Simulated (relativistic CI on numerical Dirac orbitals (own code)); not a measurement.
**One change at a time: Bh3+**

Base calculation: Dirac-Coulomb-Breit CI, orbitals from a KLI potential per configuration, QED by a radiative potential, valence Slater integrals scaled by 0.85, P86 correlation energy added to each configuration.

CI space (outside the closed core [Xe] 4f14 5d10 5f14 6s2): 6p⁶6d⁴, 6p⁶6d³7s, 6p⁶6d³7p, 6p⁶6d²7s7p, 6p⁶6d³6f, 6p⁶6d³8s, 6p⁶6d³7d, 6p⁶6d³8p, 6p⁶6d²6f7s, 6p⁶6d³9s, 6p⁶6d³8d, 6p⁶6d³7f, 6p⁶6d³9p, 6p⁶6d³5g, 6p⁶6d³9d, 6p⁵6d⁵, 6p⁶6d²7p8s, 6p⁶6d²5g6f, 6p⁶6d²7s², 6p⁶6d7s²7p, 6p⁶6d6f7s², 6p⁶6d7s²8s, 6p⁶6d7s²7d, 6p⁶6d7s²8p, 6p⁶6d²6f², 6p⁶6d6f²7s, 6p⁶6d6f²7p, 6p⁶6d6f³, 6p⁶6d6f²8s, 6p⁶6d6f²7d, 6p⁶6d6f²8p, 6p⁶6d²7s8s, 6p⁶6d7s7p8s, 6p⁶6d6f7s8s, 6p⁶6d7s8s², 6p⁶6d7s7d8s, 6p⁶6d7s8s8p, 6p⁶6d²7p², 6p⁶6d7s7p², 6p⁶6d7p³, 6p⁶6d6f7p², 6p⁶6d7p²8s, 6p⁶6d7p²7d, 6p⁶6d7p²8p, 6p⁶6d²5g7s, 6p⁶6d5g7s², 6p⁶6d5g7s7p, 6p⁶6d5g6f7s, 6p⁶6d5g7s8s, 6p⁶6d5g7s7d, 6p⁶6d5g7s8p, 6p⁶6d²6f7p, 6p⁶6d6f7s7p, 6p⁶6d6f7p8s, 6p⁶6d6f7p7d, 6p⁶6d6f7p8p. Double excitations out of closed p, d and f shells are left out; levels of such configurations are missing from the list, as are those of other unlisted configurations, and high levels can miss mixing partners. These lack a partner that the ground configuration has and come out too high: 6p⁶6d³9s, 6p⁶6d³8d, 6p⁶6d³7f, 6p⁶6d³9p, 6p⁶6d³5g.

Variants: (1) self-excluded LDA correlation estimate; (2) Slater integrals left unscaled; (3) one mean potential for all configurations. Shifts of the energy above 6p⁶6d⁴ ³P0, in cm⁻¹, for the lowest level and the first level of each name with at least 55 % of one term (blank where a level changes its place among those of its configuration and J or its character, or is not in the variant):

| Level | Base | Δ(1) | Δ(2) | Δ(3) |
| --- | --- | --- | --- | --- |
| 6p⁶6d⁴ ³P0 | 0.0 | 0.0 | 0.0 | 0.0 |
| 6p⁶6d³7s ⁵F1 | 9640.4 | +30.7 | -238.8 | +47.6 |
| 6p⁶6d³7s ⁵F3 | 18914.6 | +41.5 | -488.3 | +107.2 |
| 6p⁶6d⁴ ⁵D0 | 20042.8 | +12.1 | -426.0 | -189.3 |
| 6p⁶6d³7s ⁵F4 | 23563.4 | +42.2 | -258.4 | +134.1 |
| 6p⁶6d⁴ ³H5 | 30111.6 | -5.4 | +1467.6 | -285.0 |
| 6p⁶6d⁴ ³H6 | 32477.1 | -8.7 | +1767.6 | -321.4 |
| 6p⁶6d⁴ ³D1 | 42862.6 | +17.9 |  |  |

For a near-neutral ion this model can misplace configurations by up to about 10,000 cm⁻¹ (more where the count of f electrons changes) and terms by 10 to 25 % of their spread. Rates follow the energies as ν³ (E1, M1) or ν⁵ (E2), so they and the lifetimes can be off by large factors. The fine structure of a lone outer electron comes out too small, for d and f at times inverted, and misplaced configurations move strength between like terms.

Ionisation energy from the two ground configurations alone: base 36.99 eV; self-excluded LDA correlation estimate 37.23 eV; Slater integrals left unscaled 37.06 eV. The NIST ASD value (semi-empirical) is 37.3 eV.

LS names give the leading component of a level, which can be under half, so a name can repeat, a term be missing and a line seem to break the LS rules.

Time and hardware: 4 timed runs behind this needed 16 to 24 s of wall time each, on one thread of Arm Neoverse V1. The hosts were shared with other jobs, which can slow a run.
